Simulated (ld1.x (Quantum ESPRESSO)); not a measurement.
## PBE PAW dataset for Pt (Z = 78), scalar-relativistic all-electron reference.

platinum, PAW, made with ld1.x (Quantum ESPRESSO) 7.5 (PBE, scalar-relativistic). Core [Xe] 4f14, reference 5d9 6s0 6p0 (charge +1). Waves: 6s (bound, empty): rcut 1.80, rcutus 2.00 bohr; 6s channel at -0.4 Ry: rcut 1.80, rcutus 2.00 bohr; 6p (bound, empty): rcut 1.75, rcutus 2.40 bohr; 6p channel at 0.65 Ry: rcut 1.75, rcutus 2.40 bohr; 5d (bound): rcut 1.65, rcutus 2.05 bohr; 5d channel at 3.45 Ry: rcut 1.65, rcutus 2.05 bohr. Local part: all-electron potential smoothed inside 1.65 bohr (lloc = -1). Core correction: a·sin(br)/r model core inside 2.00 bohr. Augmentation charge: PSQ, radius 1.65 bohr.

(1) Does the generator finish with these settings?

Results:

(1) No. ld1.x (Quantum ESPRESSO) 7.5 stopped with "new_paw_hamiltonian: negative rho": the spherical valence density built from the smooth waves and the augmentation charge turned negative at some radius.

Run time: the calculation behind this lasted 0.22 s of wall time on one thread (processor not recorded).
